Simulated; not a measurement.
Input (RPA@PBE/cc-pVQZ):

Input:
```yaml
crystal:
  periodic: [false, false, false]
  atoms:
    - {symbol: C, position_ang: [1.24889928, 0.11989250, 0.43704499]}
    - {symbol: C, position_ang: [0.09848013, 0.00945395, 0.03446254]}
    - {symbol: C, position_ang: [-1.16217014, -0.11156663, -0.40669463]}
    - {symbol: H, position_ang: [2.25840526, 0.21680359, 0.79031569]}
    - {symbol: H, position_ang: [-1.65635077, 0.71686991, -0.91200534]}
    - {symbol: H, position_ang: [-1.71331014, -1.04035242, -0.26718776]}
basis:
  gaussian:
    orbitals: cc-pVQZ
hamiltonian:
  xc: pbe
total_charge: 1
magnetization: {spin_polarized: false}
correlation: {method: rpa, electrons: outside_noble_gas}
```

End of the output:

```
WARN dft: RAYON_NUM_THREADS=1 ignored (pool sized by the plan → 1); use --threads N
Functional definition: PBE
integrals: 0.61 GiB planned
1487 factors; integrals over basis functions are off by at most 1.3e-3 eV
mean field: 1.35 GiB planned
mean field evaluation 1: about -3134.6833 eV, gradient 6.6e1 eV
mean field evaluation 2: about -3134.6803 eV, gradient 6.6e1 eV
mean field evaluation 4: about -3142.2980 eV, gradient 3.2e1 eV
mean field evaluation 8: about -3144.9996 eV, gradient 1.1e-1 eV
mean field evaluation 16: about -3144.9984 eV, gradient 1.6e-6 eV
mean field -3144.99842778 eV, -115.5765604646 hartree, gradient 4.9e-6 eV, S^2 0.000000; 1 other end points of the search recorded, 0 dependent functions left out
3 core orbitals not correlated
reference -3128.31853289 eV, -114.9635856332 hartree; 7, 7 occupied and 245, 245 virtual orbitals, 1487 factors
Total energy: -3149.41668689 eV, -115.7389284920 hartree
```
